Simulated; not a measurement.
All-electron atom: Ts I in [Rn] 5f14 6d10 7s2 7p5 (a chosen configuration; the ground configuration is not known).

Method: scalar-relativistic Kohn-Sham, revPBE, spin-unpolarised, spherical densities, finite nucleus; Fermi nuclear charge, rms radius 6.13 fm (estimated from 0.836 A^(1/3) + 0.57 fm); computed with a radial shooting solver on a logarithmic mesh with Libxc functionals.

Energy parts (eV):
| part | energy |
|---|---|
| total | -1439204.40 |
| kinetic | 1989171.70 |
| electron-nucleus | -3910599.40 |
| Hartree | 502486.87 |
| exchange-correlation | -20263.57 |

Orbitals (lengths in bohr, moments of r in powers of bohr):
orbital	occ.	eigenvalue (eV)	<1/r>	<r^2>
1s	2	-217280.6	211.7	0.0001192
2s	2	-45275.65	49.91	0.001723
2p	6	-32821.21	33.37	0.001900
3s	2	-12278.38	17.51	0.01134
3p	6	-8977.491	13.09	0.01422
3d	10	-7161.863	11.66	0.01228
4s	2	-3598.530	7.610	0.05058
4p	6	-2532.934	5.985	0.06628
4d	10	-1843.749	5.323	0.07172
4f	14	-1228.639	4.944	0.06407
5s	2	-984.9803	3.621	0.1919
5p	6	-626.2658	2.890	0.2641
5d	10	-370.6561	2.477	0.3345
5f	14	-140.1448	2.067	0.4506
6s	2	-205.9984	1.695	0.7507
6p	6	-103.0339	1.297	1.171
6d	10	-31.1436	0.9617	2.064
7s	2	-24.5172	0.6937	3.912
7p	5	-6.1018	0.4424	9.307

The highest occupied level is 7p at -6.102 eV. The density falls to 0.001 e/bohr^3 at r = 4.85 bohr. Summed over all electrons, <r^2> = 97.51 bohr^2, which gives a Langevin (diamagnetic) susceptibility term of -77.2 x 10^-6 cm^3/mol.

The run behind this took 0.3 s of wall time on one thread (processor not recorded).
